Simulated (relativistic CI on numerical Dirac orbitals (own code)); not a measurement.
## Sensitivity of the levels of Cn LXI to α and to the nuclear radius

These numbers are calculated, not measured: Dirac-Coulomb-Breit CI, KLI orbitals optimised for each configuration, derivatives by finite differences, unscaled Slater integrals, QED left out (own radial code, finite nucleus).

Configurations in the expansion (outside the closed core [Kr] 4d10): 4f⁶, 4f⁵5s, 4f⁴5s². Levels of other configurations are missing.

With x = (α/α₀)² − 1 an excitation energy changes as ω = ω₀ + qx; K = 2q/ω₀ is the relative enhancement. Terms are leading LS components, so labels can repeat. The field-shift factor is F = δν/δ⟨r²⟩ for the transition from the lowest level.

Lowest level 4f⁶ ³P0.

```
   Level  ω₀ (cm⁻¹)  q (cm⁻¹)     K  F (GHz/fm²)
 4f⁶ ⁵D1     295247    318100  2.15          120
 4f⁶ ³H6     376536    305200  1.62          124
 4f⁶ ⁵D2     384741    330100  1.72          131
 4f⁶ ³F3     416534    326000  1.57          132
 4f⁶ ³G4     441448    327600  1.48          135
 4f⁶ ³H5     444689    324000  1.46          134
 4f⁶ ⁷F0     621083    634500  2.04          242
 4f⁶ ⁵D2     629245    616700  1.96          237
 4f⁶ ⁵G6     663965    625900  1.89          244
 4f⁶ ⁷F3     674527    636700  1.89          247
 4f⁶ ³K7     693651    617700  1.78          244
 4f⁶ ⁷F1     699358    643400  1.84          251
 4f⁶ ⁷F4     700452    637900  1.82          250
 4f⁶ ³I5     705642    628000  1.78          248
4f⁶ ³M10     712549    604600   1.7          243
 4f⁶ ³I5     721289    626100  1.74          248
 4f⁶ ¹L8     727734    614700  1.69          247
 4f⁶ ³F2     730195    633300  1.73          251
 4f⁶ ³F3     744976    632300   1.7          252
 4f⁶ ⁵H4     747389    631200  1.69          252
 4f⁶ ³M9     752965    615600  1.64          249
 4f⁶ ⁵G2     753511    633800  1.68          252
 4f⁶ ³H6     760236    625700  1.65          252
```

At this charge energies of transitions that change n are usually good to better than 1 %, and those within a shell (Δn = 0) to a few per cent.
